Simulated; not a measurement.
Reaction (cleavage of the B–Ge bond): `[BH2][GeH]([CH3])[F]` + `[OH][Al]([OH])[F]` → `B[O][Al]([OH])[F]` + `[CH3][GeH2][F]`

Calculated with an electronic-structure code (gas phase, PBE0-D4/def2-TZVP geometries, no zero-point term in ΔE). CCSD(T)/CBS adds triple-zeta CCSD(T) − MP2 to the extrapolated MP2 energy (def2 sets, frozen cores). Functionals use def2-TZVPP. B3LYP here is the variant with VWN-RPA as its local correlation; programs differ in this. For Ge outer-core shells are correlated without core-valence functions, which leaves a few kJ/mol of doubt a bond. Scalar relativity is left out up to krypton. One conformer a species, not always the lowest.

`[BH2][GeH]([CH3])[F]`:

Z-matrix (Å, degrees):
```
Ge
C 1 1.949
F 1 1.757 2 104.9
B 1 2.055 2 115.2 3 119.9
H 1 1.546 2 110.4 3 -111.8
H 2 1.092 1 110.3 3 175.6
H 2 1.090 1 109.2 3 55.9
H 2 1.090 1 110.4 3 -63.9
H 4 1.193 1 121.7 2 -117.1
H 4 1.195 1 119.6 2 62.8
```

`[OH][Al]([OH])[F]`:

```xyz
6

O     1.064   -1.085    0.518
Al   -0.060    0.094    0.109
O    -0.522    0.239   -1.499
F    -0.695    1.087    1.261
H     1.370   -1.223    1.412
H    -1.156    0.887   -1.801
```

`B[O][Al]([OH])[F]`:

Cartesian coordinates in Å:
```
B 0.386 1.430 -1.271
O 0.089 0.555 -0.307
Al -0.255 -0.551 0.888
O -0.226 -2.189 0.525
F -0.615 -0.008 2.393
H 1.530 1.767 -1.431
H -0.495 1.869 -1.962
H -0.414 -2.873 1.164
```

`[CH3][GeH2][F]`:

```xyz
8

C     1.018   -0.149   -0.182
Ge   -0.849    0.231    0.165
F    -1.682   -1.305    0.119
H     1.599    0.775   -0.171
H     1.126   -0.621   -1.159
H     1.409   -0.820    0.582
H    -1.512    1.091   -0.924
H    -1.108    0.797    1.571
```

```csv
level,ΔE (kJ/mol),difference from CCSD(T)/CBS
PBE-D4,-146.0,3.8
r2SCAN-D4,-154.7,-4.9
PBE0-D4,-149.8,0.0
B3LYP-D4,-158.4,-8.6
ωB97X-V,-153.7,-3.9
ωB97M-V,-156.6,-6.8
B2PLYP,-159.4,-9.6
PBE,-146.8,3.0
r2SCAN,-154.9,-5.1
PBE0,-150.6,-0.8
B3LYP,-159.9,-10.1
HF/def2-TZVPP,-171.5,-21.7
MP2/def2-TZVPP,-155.5,-5.7
SCS-MP2/def2-TZVPP,-157.6,-7.8
CCSD/def2-TZVPP,-153.7,-3.9
CCSD(T)/def2-TZVPP,-152.6,-2.8
HF/def2-QZVPP,-173.6,-23.8
MP2/def2-QZVPP,-154.5,-4.7
SCS-MP2/def2-QZVPP,-157.1,-7.3
HF/CBS(def2),-173.9,-24.1
MP2/CBS(def2),-152.6,-2.8
CCSD/CBS(def2),-150.9,-1.1
CCSD(T)/CBS,-149.8,0
```

Largest T1 diagnostic among the species: 0.013.

In def2-TZVPP, CCSD(T) changes the Hartree–Fock value by +18.9 kJ/mol (the triples alone add +1.1 kJ/mol) and MP2 changes it by +16.1 kJ/mol. From PBE to PBE0 (25 % exact exchange), in def2-TZVPP and without D4, ΔE moves by −3.7 kJ/mol.

CCSD(T)/CBS has its own doubt, a few kJ/mol and more with outer-core shells, so smaller differences from it don't rank the levels.

Wall-clock times of runs on species here (6 to 10 atoms): PBE-D4/def2-TZVPP single point (4 runs), 1.9 to 3 s each; r2SCAN-D4/def2-TZVPP single point (4 runs), 3.2 to 6 s each; wB97X-V/def2-TZVPP single point (4 runs), 6.5 to 10 s each; wB97M-V/def2-TZVPP single point (4 runs), 7 to 13 s each; PBE0-D4/def2-TZVP relaxation (4 runs), 12 to 27 s each; CCSD(T)/def2-TZVPP single point (4 runs), 27 s to 2.5 min each. They ran on 2 to 4 threads of Arm Neoverse V1 (where recorded). Some hosts were shared, and the program was a development build.
